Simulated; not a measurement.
The numbers below are computed, except where a source is named.
Species: Fm73+. Configuration: [Ar] 3d9 (the NIST ground configuration). Code: a radial shooting solver on a logarithmic mesh with Libxc functionals. Model: scalar-relativistic Kohn-Sham, LDA (Slater exchange, VWN5 correlation), spin-polarised, spherical densities, finite nucleus; open shells are filled with parallel spins first (spin-orbit coupling, left out, can overturn this in heavy ions); Fermi nuclear charge, rms radius 5.89 fm (estimated from 0.836 A^(1/3) + 0.57 fm).

Unscreened Slater integrals over Kohn-Sham orbitals (hartree). They are taken over the spin-up orbitals.

F0(3d,3d): 7.5548
F2(3d,3d): 3.8890
F4(3d,3d): 2.5119
F0(3d,3p): 7.0771
F2(3d,3p): 3.3994
G1(3d,3p): 3.6780
G3(3d,3p): 2.4484
F0(3d,3s): 7.2291
G2(3d,3s): 3.0850
F0(3p,3p): 6.8113
F2(3p,3p): 3.3840
F0(3p,3s): 6.9234
G1(3p,3s): 4.5119
F0(3s,3s): 7.0572

Derived for the open shells (J is the average intra-shell exchange parameter used in DFT+U). 3d: Racah B = F2/49 - 5 F4/441 = 0.05089 hartree, C = 35 F4/441 = 0.1994 hartree, C/B = 3.92, F4/F2 = 0.646, J = (F2 + F4)/14 = 0.4572 hartree.

Time and hardware: the calculation behind this took 0.13 s (wall time) on one thread (processor not recorded).
